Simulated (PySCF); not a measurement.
Compound: 1,1-difluorotetramethylcyclopropane, C₇H₁₂F₂.
Atom-mapped SMILES: `[CH3:1][C:2]1([CH3:3])[C:4]([CH3:5])([CH3:6])[C:7]1([F:8])[F:9]` (hydrogens: H10, H11, H12 on C1; H13, H14, H15 on C3; H16, H17, H18 on C5; H19, H20, H21 on C6)

Geometry (PBE0-D3(BJ)/def2-SVP, Å), atoms numbered from 1 in this order:
```xyz
21
C7H12F2 angstrom
C     -1.6575    1.0782    0.2177
C     -0.7706   -0.1409    0.1139
C     -1.3760   -1.2541   -0.7095
C      0.7794    0.0552    0.0905
C      1.3363    1.4576    0.1737
C      1.6176   -0.8747   -0.7560
C      0.0805   -0.5033    1.2784
F      0.2484   -1.7969    1.5990
F      0.0056    0.2225    2.4063
H     -1.7515    1.5740   -0.7617
H     -1.2878    1.8145    0.9412
H     -2.6680    0.7818    0.5399
H     -1.4440   -0.9609   -1.7693
H     -2.3968   -1.4695   -0.3567
H     -0.8062   -2.1886   -0.6471
H      2.3990    1.4232    0.4605
H      1.2706    1.9604   -0.8043
H      0.8195    2.0781    0.9155
H      1.3045   -1.9225   -0.6757
H      1.5744   -0.5809   -1.8168
H      2.6708   -0.8242   -0.4382
```

Method: PySCF, TDDFT B3LYP/def2-SVPD, vertical, gas phase, core orbitals frozen in the response.

Ground-to-excited transition dipoles (e·a0, same axes as the geometry; the sign carries no meaning), for the states with f of 0.002 or more among the lowest 10:

```
state  E (eV)      μx      μy      μz
   S1   6.871  -0.132  -0.016   0.000
   S2   7.017  -0.009   0.065  -0.168
   S4   7.787  -0.009   0.102  -0.261
   S6   7.915  -0.611  -0.076   0.007
   S7   8.080  -0.313  -0.038   0.001
   S8   8.256  -0.023   0.148  -0.380
  S10   8.536   0.008  -0.043   0.108
```

**Question.** What oscillator strength does each state have?

**Answer.** f = (2/3) ΔE |μ|² with ΔE in hartree (27.2114 eV).

| state | \|μ\|² (au) | \|μ\| (D) | f |
| --- | --- | --- | --- |
| S1 | 0.018 | 0.34 | 0.003 |
| S2 | 0.032 | 0.46 | 0.006 |
| S4 | 0.078 | 0.71 | 0.015 |
| S6 | 0.379 | 1.56 | 0.073 |
| S7 | 0.099 | 0.80 | 0.020 |
| S8 | 0.167 | 1.04 | 0.034 |
| S10 | 0.014 | 0.30 | 0.003 |

**Question.** What is the point group, and which symmetry does each of these states have?

**Answer.** C2v. Polarised along the twofold axis, so A1: S2, S4, S8 and S10. Polarised across the twofold axis, so B1 or B2: S1, S6 and S7. Which of B1 and B2 hangs on the choice of axes; all of these are parallel and share one label.

**Question.** Which bond between heavy atoms lies closest to the direction of the S6 transition dipole?

**Answer.** C2–C4, at 0° from it; next C2–C7 and C4–C7 at 58°.

**Question.** What angle do the transition dipoles of S4 and S8 make?

**Answer.** |cos θ| = |μa·μb| / (|μa| |μb|) = 1.00, so θ ≈ 1° (taken between 0 and 90°, since the signs are arbitrary).

**Question.** How is the summed strength of these states shared among x, y and z?

**Answer.** (2/3) Σ ΔE μα² gives 0.095 for x, 0.009 for y and 0.049 for z, 0.153 in all.

**Question.** What peak molar absorption coefficient would the strongest computed level give as a lone Gaussian band 0.4 eV wide at half height?

**Answer.** ε(max) = 2.175×10⁸ f / FWHM, with the width in cm⁻¹. S6: 2.175×10⁸ × 0.0734 / 3226 ≈ 4900 L mol⁻¹ cm⁻¹.

The vertical ionisation energy (ΔSCF) is 9.66 eV, 1.13 eV above S10.

Without π bonds the low states may be Rydberg-like; a valence basis with one diffuse set may place them up to an eV too high.

Timing: the TDDFT B3LYP/def2-SVPD run behind this (21 atoms in its input) took 5 min of wall time on one thread (processor not recorded).
